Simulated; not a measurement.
Reactions of `N[Si](N)(O)F`.

Gas-phase electronic energies from the program, PBE0-D4/def2-TZVP geometries. CBS: MP2 limit from def2 TZ/QZ plus the TZ coupled-cluster correction, frozen cores. This one scheme is used for every species. No spin–orbit coupling; open shells (•) take unrestricted orbitals. One conformer a species, not always the lowest.

| reaction | CCSD(T)/CBS(def2) (kJ/mol) |
| --- | --- |
| `N[Si](N)(O)F` + NH₃ → `N[Si](N)(N)F` + H₂O | ? |
| `N[Si](N)(O)F` → `[OH]`• + `N[Si](N)F`• | ? |
| `N[Si](N)(O)F` + H₂ → `N[SiH](O)F` + NH₃ | 55 |
| `N[Si](N)(O)F` → `NN` + `O[Si]F` | 470 |
| `N[Si](N)(O)F` + H₂ → `N[SiH](N)F` + H₂O | ? |
| `N[Si](N)(O)F` + H–F → `N[Si](O)(F)F` + NH₃ | -83 |
| `N[Si](N)(O)F` + H₂ → `N[SiH](N)O` + H–F | 146 |
| `N[Si](N)(O)F` + `O[SiH3]` → `N[Si](N)(O)O[SiH3]` + H–F | 25 |
| `N[Si](N)(O)F` + `CF` → `N[Si](N)(F)CF` + H₂O | 130 |
| `N[Si](N)(O)F` + H₂O → `N[Si](N)(O)O` + H–F | 50 |

Q: Fill in the missing values. (An estimate is asked.)

A: Computed: `N[Si](N)(O)F` + NH₃ → `N[Si](N)(N)F` + H₂O: +51.8 kJ/mol; `N[Si](N)(O)F` → `[OH]`• + `N[Si](N)F`•: +595.7 kJ/mol; `N[Si](N)(O)F` + H₂ → `N[SiH](N)F` + H₂O: +96.7 kJ/mol.

Largest T1 diagnostic: 0.015, for `O[Si]F`.

Wall times of runs on species here: PBE0-D4/def2-TZVP vibrational analysis (18 runs), 0.15 s to 5.9 min each. They ran on 2 to 4 threads of various AMD EPYC and Arm Neoverse processors (where recorded). Some shared hosts; development build.
